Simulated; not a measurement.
Computed with an electronic-structure code on PBE0-D4/def2-TZVP structures; ΔE is electronic, products minus reactants. CCSD(T)/CBS is the MP2 limit (def2-TZVPP, def2-QZVPP) plus CCSD(T) − MP2 in def2-TZVPP, frozen cores. def2 core potentials past Kr. For Sn outer-core shells are correlated without core-valence functions, which leaves a few kJ/mol of doubt a bond. Each species was taken in one conformer, which may not be the lowest.

Consider the formal exchange of groups at the Si–C bond: `O[SiH2]/C=C/[SiH3]` + `[CH3][SnH3]` → `[CH3][SnH2][SiH3]` + `C=C[SiH2]O`.

| species | CCSD(T)/CBS(def2) energy (Eh) |
| --- | --- |
| `O[SiH2]/C=C/[SiH3]` | -734.27080 |
| `[CH3][SnH3]` | -255.66383 |
| `[CH3][SnH2][SiH3]` | -545.95552 |
| `C=C[SiH2]O` | -443.99110 |

**Question.** Work out ΔE.

**Answer.** ΔE = (-545.95552) + (-443.99110) − (-734.27080) − (-255.66383) = -0.01199 Eh = -31.5 kJ/mol.

Largest T1 diagnostic among the species: 0.012.

Leaving LDA and LC-ωPBE aside and taking each functional with its dispersion term where it has one, the values, not all of them listed here, spread over 12.9 kJ/mol, from PBE-D4 to B97M-V. LDA lies +5.2 kJ/mol from PBE without D4. From BLYP to BHLYP (50 % exact exchange), in def2-TZVPP and without D4, ΔE moves by +3.7 kJ/mol.

Wall times of runs on species here (8 to 13 atoms): PBE-D4/def2-TZVPP single point (4 runs), 0.9 to 5.5 s each; PBE0-D4/def2-TZVPP single point (4 runs), 0.95 to 5.5 s each; MP2/def2-QZVPP single point (4 runs), 4.7 to 40 s each; CCSD(T)/def2-TZVPP single point (4 runs), 12 s to 4.1 min each. They ran on 2 to 4 threads (processor not recorded). The program was a development build.
